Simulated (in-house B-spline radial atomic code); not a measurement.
Whole-atom quantities along the 18-electron series, configuration [Ne] 3s2 3p6. Computed with a B-spline radial code for spherical atoms: non-relativistic Hartree-Fock, average of the configuration, point nuclei.

This level leaves out relativity, spin-orbit splitting included, which matters for heavy ions.

| ion | Z | E/Z² (Eh) | Σ<r²> (bohr²) | n(0)/Z³ (bohr⁻³) | Lamb diamagnetic shielding (ppm) | repulsion over attraction |
| --- | --- | --- | --- | --- | --- | --- |
| Fr69+ | 87 | -2.2452 | 0.28335 | 0.71934 | 7230.61 | 0.040971 |
| Ra70+ | 88 | -2.2473 | 0.27629 | 0.71956 | 7317.39 | 0.040521 |
| Ac71+ | 89 | -2.2495 | 0.26948 | 0.71978 | 7404.18 | 0.040081 |
| Th72+ | 90 | -2.2516 | 0.26293 | 0.71999 | 7490.96 | 0.03965 |
| Pa73+ | 91 | -2.2536 | 0.25661 | 0.7202 | 7577.74 | 0.039229 |
| U74+ | 92 | -2.2556 | 0.25052 | 0.7204 | 7664.52 | 0.038816 |
| Np75+ | 93 | -2.2576 | 0.24465 | 0.7206 | 7751.3 | 0.038412 |
| Pu76+ | 94 | ? | ? | ? | ? | ? |
| Am77+ | 95 | -2.2614 | 0.2335 | 0.72099 | 7924.87 | 0.037628 |
| Cm78+ | 96 | ? | ? | ? | ? | ? |
| Bk79+ | 97 | ? | ? | ? | ? | ? |
| Cf80+ | 98 | -2.2668 | 0.21815 | 0.72154 | 8185.21 | 0.03651 |
| Es81+ | 99 | -2.2685 | 0.21337 | 0.72171 | 8271.99 | 0.036152 |
| Fm82+ | 100 | -2.2702 | 0.20875 | 0.72189 | 8358.77 | 0.035801 |

Question: Fill in the row of Pu76+.

Answer: E/Z² (Eh): -2.2595; Σ<r²> (bohr²): 0.23897; n(0)/Z³ (bohr⁻³): 0.7208; Lamb diamagnetic shielding (ppm): 7838.08; repulsion over attraction: 0.038016.

Question: Fill in the row of Cm78+.

Answer: E/Z² (Eh): -2.2632; Σ<r²> (bohr²): 0.22821; n(0)/Z³ (bohr⁻³): 0.72117; Lamb diamagnetic shielding (ppm): 8011.65; repulsion over attraction: 0.037248.

Question: Fill in the row of Bk79+.

Answer: E/Z² (Eh): -2.265; Σ<r²> (bohr²): 0.22309; n(0)/Z³ (bohr⁻³): 0.72136; Lamb diamagnetic shielding (ppm): 8098.43; repulsion over attraction: 0.036875.

Question: With what power of Z does the column «Σ<r²> (bohr²)» change over this range?

Answer: A fit of the logarithm of its size against log Z from Z = 87 to 100 has slope -2.19. Unscreened non-relativistic hydrogenic orbitals would give -2.

Time and hardware: 14 timed runs behind this took 0.02 to 0.07 s of wall time each (median 0.04 s), on one thread (processor not recorded).
